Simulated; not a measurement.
Input:

Input:
```yaml
crystal:
  periodic: [false, false, false]
  atoms:
    - {symbol: Bi, position_ang: [-0.00000000, -0.00000000, -0.41843494]}
    - {symbol: Cl, position_ang: [0.00000000, 0.00000000, 2.04294704]}
basis:
  gaussian:
    orbitals: def2-TZVPD
hamiltonian:
  xc: {name: BHLYP}
total_charge: 1
magnetization: {spin_polarized: true, initial_magnetization: 1}
```

Problem. Predict the final energy.

Solution. -674.45161 Eh (BHLYP/def2-TZVPD). The basis has 102 functions.
